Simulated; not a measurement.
Consider the cleavage of the B–Si bond: `OB[Si](F)(F)Cl` + `OCO` → `OBOCO` + `F[SiH](F)Cl`.

Program: an electronic-structure code. Geometries: PBE0-D4/def2-TZVP. ΔE: electronic, gas phase. CCSD(T)/CBS adds triple-zeta CCSD(T) − MP2 to the extrapolated MP2 energy (def2 sets, frozen cores). This one scheme is used for every species. DFT in def2-TZVPP. One conformer a species, not always the lowest.

| level | ΔE (kcal/mol) |
| --- | --- |
| r2SCAN-D4 | -36.6 |
| ωB97M-V | -36.9 |
| HF/def2-TZVPP | -40.3 |
| MP2/def2-TZVPP | -38.2 |
| HF/def2-QZVPP | -40.6 |
| MP2/def2-QZVPP | -38.0 |
| MP2/CBS(def2) | -37.7 |
| CCSD/CBS(def2) | -36.6 |

Task: What does CCSD(T)/CBS give? (Best estimate.)

Result: the program gave: -36.3 kcal/mol. The listed levels differ from it by -0.3, -0.6, -4.0, -1.9, -4.3, -1.7, -1.4, -0.3 kcal/mol.

Largest T1 diagnostic among the species: 0.013.

In def2-TZVPP, CCSD(T) changes the Hartree–Fock value by +3.5 kcal/mol (the triples alone add +0.3 kcal/mol) and MP2 changes it by +2.1 kcal/mol. From PBE to PBE0 (25 % exact exchange), in def2-TZVPP and without D4, ΔE moves by −1.6 kcal/mol.

CCSD(T)/CBS has its own doubt, a few kJ/mol and more with outer-core shells, so smaller differences from it don't rank the levels.

Wall-clock times of runs on species here (5 to 10 atoms): PBE0-D4/def2-TZVPP single point (4 runs), 1 to 3.4 s each; PBE0-D4/def2-TZVP vibrational analysis (2 runs), 52 s to 1.9 min each. They ran on 2 to 4 threads of AMD EPYC 7R13 or Intel Xeon 6975P-C (where recorded). Some hosts were shared with other jobs. The program was a development build.
